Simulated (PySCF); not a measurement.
Record of a relaxation.

Species: Mo(CO)6, C6MoO6 (singlet state).
Bonds: Mo1–C2, Mo1–C4, Mo1–C6, Mo1–C8, Mo1–C10, Mo1–C12, C2–O3, C4–O5, C6–O7, C8–O9, C10–O11, C12–O13.

Computed by this run: PySCF, PBE0-D3(BJ)/def2-SVP geometry optimisation, gas phase, def2 core potentials past Kr; density fitting, grid level 1; the optimiser is geomeTRIC in internal coordinates, started from a GFN2-xTB structure. 5 of its 6 geometries are shown. The frame can shift and turn from step to step; on so coarse a grid that alone can change the energy by a few meV, and forces under 0.02 eV/Å are noise.

Step 0: E = -20328.7012 eV, largest atomic force 0.993 eV/Å
```
atom  x, y, z in Å  |  force x, y, z in eV/Å
Mo1     0.002    0.001    0.002    0.017  -0.008   0.013
C2     -0.014    0.001    1.982   -0.014   0.007   0.747
O3     -0.033    0.006    3.116   -0.002  -0.003   0.989
C4      0.008    0.010   -1.978   -0.005   0.011  -0.749
O5      0.007    0.023   -3.112    0.006   0.000  -0.990
C6      1.982    0.003    0.003    0.746  -0.002  -0.011
O7      3.117   -0.003   -0.007    0.989   0.004   0.008
C8     -1.977   -0.014   -0.012   -0.746  -0.011  -0.016
O9     -3.112   -0.028   -0.024   -0.993  -0.004  -0.002
C10    -0.006    1.980    0.007   -0.006   0.749   0.008
O11    -0.011    3.115    0.013   -0.002   0.989   0.001
C12     0.014   -1.979    0.003    0.006  -0.742   0.004
O13     0.025   -3.114    0.008    0.004  -0.991  -0.003
```

Step 1: E = -20329.0397 eV, largest atomic force 0.435 eV/Å
```
atom  x, y, z in Å  |  force x, y, z in eV/Å
Mo1     0.001    0.000    0.001    0.008   0.006   0.009
C2     -0.011    0.002    2.081   -0.019  -0.005  -0.434
O3     -0.024    0.006    3.223    0.013  -0.002  -0.078
C4      0.005    0.009   -2.079    0.004   0.004   0.431
O5      0.004    0.019   -3.221    0.002  -0.007   0.081
C6      2.082    0.005    0.007   -0.434  -0.013  -0.025
O7      3.223    0.003    0.003   -0.079   0.008   0.013
C8     -2.079   -0.016   -0.015    0.431   0.003   0.007
O9     -3.220   -0.029   -0.028    0.080   0.005   0.004
C10    -0.005    2.080    0.009   -0.009  -0.433  -0.007
O11    -0.009    3.222    0.015    0.004  -0.079  -0.001
C12     0.012   -2.080    0.001    0.004   0.433   0.004
O13     0.021   -3.222    0.004   -0.004   0.079  -0.004
```

Step 2: E = -20329.0812 eV, largest atomic force 0.109 eV/Å
```
atom  x, y, z in Å  |  force x, y, z in eV/Å
Mo1     0.002    0.000    0.001   -0.011  -0.005  -0.009
C2     -0.014   -0.001    2.059    0.004   0.008  -0.108
O3     -0.028    0.001    3.200    0.004  -0.004   0.014
C4      0.008    0.010   -2.056   -0.002  -0.001   0.108
O5      0.009    0.019   -3.197    0.002  -0.004  -0.015
C6      2.059    0.004    0.004   -0.108   0.002   0.002
O7      3.200    0.002   -0.001    0.015   0.003   0.005
C8     -2.056   -0.013   -0.012    0.108  -0.003  -0.002
O9     -3.197   -0.024   -0.022   -0.015   0.004   0.003
C10    -0.008    2.058    0.006    0.004  -0.107   0.008
O11    -0.013    3.199    0.010   -0.001   0.013  -0.003
C12     0.014   -2.057    0.002    0.002   0.109  -0.001
O13     0.022   -3.198    0.005   -0.003  -0.016  -0.003
```

Step 4: E = -20329.0823 eV, largest atomic force 0.035 eV/Å
```
atom  x, y, z in Å  |  force x, y, z in eV/Å
Mo1     0.002    0.001    0.001   -0.023  -0.015  -0.022
C2     -0.015   -0.004    2.053    0.022   0.017   0.021
O3     -0.027   -0.005    3.194   -0.003  -0.006  -0.001
C4      0.011    0.009   -2.050   -0.007  -0.005  -0.021
O5      0.014    0.016   -3.192    0.002  -0.002   0.002
C6      2.054    0.004    0.002    0.020   0.014   0.022
O7      3.195    0.004    0.001   -0.001  -0.002  -0.003
C8     -2.050   -0.010   -0.009   -0.021  -0.005  -0.007
O9     -3.191   -0.018   -0.017    0.002   0.003   0.003
C10    -0.010    2.052    0.003    0.015   0.021   0.018
O11    -0.016    3.194    0.006   -0.004  -0.001  -0.005
C12     0.014   -2.051    0.002   -0.002  -0.021  -0.005
O13     0.021   -3.192    0.004   -0.001   0.002  -0.001
```

Step 5: E = -20329.0825 eV, largest atomic force under 0.02 eV/Å
```
atom  x, y, z in Å  |  force x, y, z in eV/Å
Mo1     0.001    0.000    0.001   -0.003   0.001  -0.001
C2     -0.011   -0.001    2.053   -0.001   0.001  -0.002
O3     -0.020   -0.001    3.195    0.002  -0.002   0.000
C4      0.008    0.007   -2.052    0.001   0.000   0.001
O5      0.010    0.012   -3.193    0.001  -0.002   0.001
C6      2.054    0.007    0.007   -0.002  -0.002  -0.001
O7      3.195    0.009    0.008    0.000   0.002   0.003
C8     -2.052   -0.012   -0.012    0.000  -0.001   0.001
O9     -3.193   -0.021   -0.020    0.001   0.002   0.002
C10    -0.008    2.053    0.006    0.000  -0.001   0.000
O11    -0.012    3.194    0.010    0.000   0.000  -0.001
C12     0.011   -2.053   -0.001    0.002   0.001  -0.001
O13     0.018   -3.194    0.000   -0.001   0.000  -0.001
```

**Question.** Summarise the path.

**Answer.** The energy falls by 8.79 kcal/mol from step 0 to step 5; nine tenths of that is first reached at step 2. It falls at every step. The largest force goes from 0.993 to under 0.02 eV/Å. Among the bonds Mo1–C4 changes most (a near tie, within 0.001 Å, with another), from 1.980 to 2.053 Å; the atoms move by 0.074 Å rms after alignment.

What follows is the cost of the whole optimisation. The run took 7.6 min wall, 5.8 min CPU on one thread, Intel Xeon Platinum 8259CL at 2.50 GHz (x86_64), shared host with 96 logical CPUs at a one-minute load of 154, and the process peaked at 0.96 GiB of memory.
